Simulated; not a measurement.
System: BiCl, net charge 0, triplet state. SMILES: [Cl][Bi]
Geometry: optimised at B3LYP-D3(BJ)/def2-TZVP.

Parts of the frozen-core correlation energy in def2-SVP (hartree). Frozen orbitals: 14; correlated occupied orbitals by spin: 7 and 5; virtual: 23 and 25.

```
term                            value
-------------------------  ----------
reference (HF)             -672.96201
MP2 opposite-spin            -0.13161
MP2 same-spin                -0.04837
CCSD correlation             -0.20101
(T)                          -0.00456
CCSDT minus CCSD(T)          -0.00062
T1 diagnostic                   0.015
largest doubles amplitude       0.077
<S^2> of the reference          2.014
```
